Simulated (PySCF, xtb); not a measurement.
C3H4ClF, SMILES C/C=C(\F)Cl.

Harmonic wavenumbers (cm⁻¹) from GFN2-xTB (xtb 6.7.1) at its own minimum, in rising order: 135, 207, 209, 342, 432, 478, 728, 816, 999, 1009, 1031, 1131, 1255, 1399, 1464, 1472, 1723, 3009, 3023, 3064, 3111.

What does B3LYP-D3(BJ)/def2-SVP (PySCF 2.14.0) give at its own minimum? (Estimate from the structure and the level; the computed values follow.)

141, 209, 229, 381, 465, 560, 767, 824, 998, 1046, 1062, 1154, 1326, 1401, 1459, 1461, 1760, 3025, 3085, 3142, 3204. Paired by order, the mean absolute difference is 33 cm⁻¹ and the zero-point energies are 38.6 and 39.6 kcal/mol.
